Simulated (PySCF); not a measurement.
Ligand exchange on a metal centre used in film growth or etching (Ti F-CH3). Gas-phase values, no solvent. One relaxed conformer stands for each flexible species; it need not be the lowest.

The charge on the central atom (meta-Löwdin) from two functionals at the same geometries (BP86-D3(BJ)/def2-SVP), both in PySCF: PBE-D3(BJ)/def2-TZVP and B3LYP-D3(BJ)/def2-TZVP. B3LYP has the VWN-RPA correlation part, as in Gaussian. 

```tsv
species	B3LYP-D3(BJ)/def2-TZVP (e)
0 of 4 F replaced by CH3 ([Ti(F)4])	1.70
1 of 4 F replaced by CH3 ([Ti(F)3(CH3)])	1.57
2 of 4 F replaced by CH3 ([Ti(F)2(CH3)2])	1.47
3 of 4 F replaced by CH3 ([Ti(F)(CH3)3])	1.39
4 of 4 F replaced by CH3 ([Ti(CH3)4])	1.30
```

What does PBE-D3(BJ)/def2-TZVP give for each?


- 0 of 4 F replaced by CH3 ([Ti(F)4]): 1.54
- 1 of 4 F replaced by CH3 ([Ti(F)3(CH3)]): 1.44
- 2 of 4 F replaced by CH3 ([Ti(F)2(CH3)2]): 1.36
- 3 of 4 F replaced by CH3 ([Ti(F)(CH3)3]): 1.28
- 4 of 4 F replaced by CH3 ([Ti(CH3)4]): 1.21
Over these rows, drawn at random from the members with no instability flagged (it was tested for open shells, ions and some series alone), PBE minus B3LYP-D3(BJ): mean -0.12 e, from -0.15 e to -0.09 e.
